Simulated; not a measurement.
Cu(NH3)(CN) (CH₃CuN₂). Charge 0, multiplicity 1. Geometry relaxed at r2SCAN-D4/def2-SVP.

```xyz
7

Cu   -0.250    0.007    0.531
N     0.577   -0.014   -1.223
H     1.076   -0.889   -1.407
H     1.259    0.740   -1.340
H    -0.108    0.094   -1.977
C    -1.028    0.026    2.179
N    -1.527    0.037    3.238
```

**Question.** Estimate the harmonic wavenumbers at RKS r2SCAN-D4/def2-SVP (unscaled). Is this a minimum?

**Answer.** 101, 101, 296, 296, 417, 504, 593, 593, 1210, 1629, 1629, 2251, 3448, 3560, 3561 cm⁻¹. Yes, no mode is imaginary beyond noise. Zero-point energy 120.8 kJ/mol. Hardware: 4 threads of Arm Neoverse V2 on a shared host. Wall time 38 s.
